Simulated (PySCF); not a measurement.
Ga(AsH2)(F)2 (AsF₂GaH₂), SMILES [F][Ga]([F])[AsH2]. Heavy atoms are numbered as in [Ga:1]([AsH2:2])([F:5])[F:6]. Hydrogens are named by the atom that carries them.

Coordinates come from a PBE0-D3(BJ)/def2-SVP optimisation.

Computed with PySCF with PBE/def2-TZVP.

ESP charges are fitted to the potential on shells at 1.4 to 2.0 van der Waals radii. Atomic charges (e), one atom of each kind:

```
atom        meta-Löwdin    IAO  ESP fit  Mulliken  Löwdin
----------  -----------  -----  -------  --------  ------
Ga1                 ___   1.00     0.72      0.66   -0.07
As2 (AsH2)          ___  -0.04    -0.06     -0.20    0.20
H on As2            ___   0.02     0.03      0.09    0.03
F5                  ___  -0.50    -0.35     -0.33   -0.09
```

Q: Complete the blanks. (Estimate from the structure and the level; the computed values follow.)

A: 
- Ga1, meta-Löwdin: 0.92
- As2 (AsH2), meta-Löwdin: -0.07
- H on As2, meta-Löwdin: 0.04
- F5, meta-Löwdin: -0.46
